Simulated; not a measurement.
Values are calculated unless marked as measured or tabulated.
Fm2+, 98 electrons, occupied as [Hg] 5f(up 6, down 6) 7s(up 0.5, down 0.5) 6p(up 3, down 2) (fractional occupations, a model configuration). Level of theory: scalar-relativistic Kohn-Sham, r2SCAN, spin-polarised, spherical densities, finite nucleus; meta-GGA in the generalised Kohn-Sham scheme; Fermi nuclear charge, rms radius 5.89 fm (estimated from 0.836 A^(1/3) + 0.57 fm) (a radial shooting solver on a logarithmic mesh with Libxc functionals). Some entries of the table are withheld. Estimate them.

orbital  occ.  eigenvalue (eV)  <r^2> (bohr^2)  <1/r> (bohr^-1)
1s up       1        -142730.7       0.0002050            143.7
1s down     1        -142730.6       0.0002050            143.7
2s up       1        -27635.45        0.003025            33.97
2s down     1        -27635.43        0.003025            33.97
2p up       3        -22214.88        0.002845            26.92
2p down     3        -22214.84        0.002845            26.92
3s up       1        -7188.598         0.01941            12.41
3s down     1        -7188.583         0.01941            12.41
3p up       3        -5708.045         0.02160            10.46
3p down     3        -5708.027         0.02160            10.46
3d up       5        -4582.161         0.01816            9.591
3d down     5        -4582.136         0.01816            9.591
4s up       1        -1939.158         0.08797            5.435
4s down     1        -1939.101         0.08797            5.435
4p up       3        -1455.981          0.1051            4.673
4p down     3        -1455.925          0.1051            4.673
4d up       5        -1024.763          0.1138            4.211
4d down     5        -1024.700          0.1138            4.211
4f up       7        -589.3297          0.1078            3.868
4f down     7        -589.2698          0.1078            3.868
5s up       1        -460.3992          0.3616            2.501
5s down     1        -460.2369          0.3617            2.500
5p up       3        -306.4927          0.4662            2.127
5p down     3        -306.3901          0.4661            2.127
5d up       5        -158.7113          0.6296            1.789
5d down     5        -158.5907          0.6282            1.790
6s up       1              (1)           1.752            1.061
6s down     1              (2)           1.741            1.066
6p up       3         -44.8743           2.759              (3)
6p down     2         -43.6526           2.777              (4)
5f up       6         -24.4581           1.443            1.228
5f down     6         -24.0335           1.429            1.234
7s up     0.5         -17.2545             (5)           0.3991
7s down   0.5         -17.1770             (6)           0.3946

Answer. 
(1) 6s up eigenvalue (eV): -80.9002
(2) 6s down eigenvalue (eV): -79.8319
(3) 6p up <1/r> (bohr^-1): 0.8232
(4) 6p down <1/r> (bohr^-1): 0.8223
(5) 7s up <r^2> (bohr^2): 11.03
(6) 7s down <r^2> (bohr^2): 11.16

Timing: the run behind this took 0.41 s on one thread (processor not recorded).
